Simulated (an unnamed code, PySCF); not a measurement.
The unnamed code was given this input:
Unnamed-code input:
```yaml
crystal:
  periodic: [false, false, false]
  atoms:
    - {symbol: Ge, position_ang: [0.00000000, -0.00000000, 0.00000000]}
    - {symbol: H, position_ang: [-0.88971183, -1.24841201, 0.02427913]}
    - {symbol: H, position_ang: [-0.63613082, 1.39498595, 0.00780546]}
    - {symbol: H, position_ang: [1.52584266, -0.14657395, -0.03208459]}
basis:
  gaussian:
    orbitals: def2-SVPD
hamiltonian:
  xc: {name: B97M-V}
total_charge: 1
accuracy: high
```

Q: Convert this to an input for PySCF.

A: This is not unique; one that fits is 
```python
from pyscf import gto, scf, dft

mol = gto.Mole()
mol.atom = '''
    Ge    0.00000000   -0.00000000    0.00000000
    H    -0.88971183   -1.24841201    0.02427913
    H    -0.63613082    1.39498595    0.00780546
    H     1.52584266   -0.14657395   -0.03208459
'''
mol.basis = 'def2-svpd'
mol.charge = 1
mol.verbose = 4
mol.build()

mf = dft.RKS(mol)
mf.xc = 'b97m_v'
mf.grids.atom_grid = (99, 590)
mf.grids.prune = None
mf.kernel()
```

Both were run: the unnamed code gave -2077.803916 Eh and PySCF -2077.803915 Eh, 0.000 mEh apart.
